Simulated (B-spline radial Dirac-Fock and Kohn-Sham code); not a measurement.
Auger decay of the 3p3/2 hole in Lr⁵⁺

System: lawrencium as Lr⁵⁺ in the configuration [Rn] 5f12.

Calculated with a B-spline atomic structure program, using independent-particle radiative and Coulomb Auger rates from relativistic LDA hole-state orbitals, with Dirac-Fock energies. Kinetic energies are configuration averages from the vacuum level; the two-hole energies are estimated from single-hole states.

```csv
transition,kinetic energy (eV),width (meV),share (%)
M3-M5N6,–,3100,24.7
M3-M5N7,–,3740,29.8
M3-M4O3,276.7,156,1.2
M3-M5O1,364.1,368,2.9
M3-M5O2,455.4,414,3.3
M3-M5O3,575.7,354,2.8
M3-M5O5,729.9,190,1.5
M3-M5O6,885.1,216,1.7
M3-M5O7,888.4,244,1.9
M3-N2N3,2251.5,126,1.0
M3-N3N3,2699.9,148,1.2
M3-N3N4,3030.6,227,1.8
M3-N3N5,3112.4,289,2.3
M3-N3N6,–,229,1.8
M3-N3N7,–,260,2.1
M3-N6N7,–,280,2.2
```

A dash stands for an energy that rests on an unreliable hole state.

Coster-Kronig rates are the weakest part of this model and often come out 1.5 to 2.5 times too large. The listed channels hold 82 % of the non-radiative rate. Summed by principal shells, of 12.5 eV in all: MMN 54.6 %, MNN 18.4 %, MMO 18.3 %, MNO 5.6 %, MMP 2.1 %, MNP 0.5 %.
